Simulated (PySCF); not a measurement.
Static response to an electric field

Species: C6H10O.
Atom-mapped SMILES: `[CH2:1]1[CH2:2][C@H:3]2[CH2:4][CH2:5][C@@H:6]1[O:7]2` (hydrogens: H8, H9 on C1; H10, H11 on C2; H12 on C3; H13, H14 on C4; H15, H16 on C5; H17 on C6)

Cartesian coordinates in Å at the GFN2-xTB, normal-mode sample at 600 K level; atoms count from 1:
```xyz
17
C6H10O angstrom
C      1.0349   -1.1163    0.0520
C      1.3772    0.3395   -0.2646
C      0.2084    1.1130    0.5474
C     -0.9966    1.1084   -0.3110
C     -1.3565   -0.3943   -0.3024
C     -0.2404   -1.0232    0.5935
O     -0.1683    0.1060    1.4606
H      1.0571   -1.7058   -0.9399
H      1.7529   -1.6000    0.8093
H      2.3912    0.7060    0.0822
H      1.2191    0.5361   -1.3718
H      0.5433    2.0366    1.0991
H     -1.7032    1.8491    0.1515
H     -0.5385    1.5271   -1.3009
H     -2.3745   -0.6296    0.0748
H     -1.2153   -0.8104   -1.3371
H     -0.6616   -1.8633    1.1489
```

Level: B3LYP/def2-SVPD (PySCF), static field, nuclei fixed, core orbitals frozen in the response. The polarisability tensor in these axes (au):

```
x   73.99 -1.12  0.38
y   -1.12 74.29 -0.38
z    0.38 -0.38 66.55
```

Problem. What are the eigenvalues, a third of the trace, and Δα (Δα² = ½Σ(αi − αj)² over the three pairs)?

Solution. Principal values 66.52, 73.01 and 75.30 au; mean 71.61 au = 10.61 Å³ = 11.81 × 10⁻⁴⁰ C²·m²/J; Δα = 7.89 au (11 % of the mean).

Problem. What is the dipole moment, and where does it point?

Solution. (0.37, -0.23, -1.29) D, 1.36 D in size, pointing from the negative to the positive side. Measured along this direction, the outermost atoms are O7 at the negative end and H11 and H8 at the positive end.

Problem. How large is μ²/3kT at 500 K beside α?

Solution. In Gaussian units μ²/3kT = 8.89 Å³ against 10.61 Å³, a ratio of 0.84; the Debye molar polarisation (4π/3)N_A(α + μ²/3kT) is 49.2 cm³/mol, leaving out the vibrational part.

Problem. Directions of the eigenvectors, and the extent of the frame along each?

Solution. Largest value along (-0.66, 0.75, -0.06), where the nuclei span 4.90 Å; middle along (0.75, 0.66, 0.01), 4.46 Å; least along (-0.04, 0.04, 1.00), 2.87 Å. The response follows the extents in order.

Problem. In TDDFT the mean static polarisability is Σ f/ω² over all singlet excitations (ω in hartree). How much of it do the 5 lowest give? Their energies (eV) and oscillator strengths: 6.18, 0.0128; 6.84, 0.0043; 7.07, 0.0021; 7.38, 0.0028; 7.43, 0.0099.

Solution. They add up to 0.52 au, 0.7 % of the 71.61 au; the largest single term is 0.25 au, from the state at 6.18 eV. Terms in order: 0.25, 0.07, 0.03, 0.04, 0.13 au. Higher excitations give the rest. The strengths listed sum to 0.032.

This is a thermally displaced structure (GFN2-xTB, normal-mode sample at 600 K), isolated molecule.

These values come from a run that also computed excited states. Hardware: an x86-64 server with one thread (shared host). Cost: 51 s.
